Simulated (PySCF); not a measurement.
**Stationary points of POI**

These are results of PBE0/[P def2-TZVP, O def2-TZVP, I def2-TZVP with ECP28], scalar-relativistic core potentials, density fitting, no spin–orbit coupling, PySCF, not measurements.

Relaxations began from a few typed shapes. The search is not exhaustive: other isomers or separated fragments can lie lower, and high-lying points may rest on an excited occupation.

Problem. Order these stationary points by electronic energy, lowest first, in kJ/mol from the lowest minimum.
A. singlet Cs: P–I 2.469 Å, P–O 1.463 Å; I–P–O 110.4°
B. singlet C∞v: P–I 2.739 Å, P–O 1.453 Å; I–P–O 180.0°

Solution. A (0.0), B (163.8).

Problem. Which of them are minima?

Solution. By energy in kJ/mol, 0.0: minimum; 163.8: saddle point, 2 imaginary modes.

Counting electrons, phosphorus keeps 2 of its valence electrons outside its bonds, so the VSEPR class is AX2E1 and the expected shape is bent; with unlike ligands the computed point group is Cs.

Of two timed runs behind this (inputs of 3 atoms), the shorter took 15 s of wall time and the longer 25 s, on 4 threads (processor not recorded).
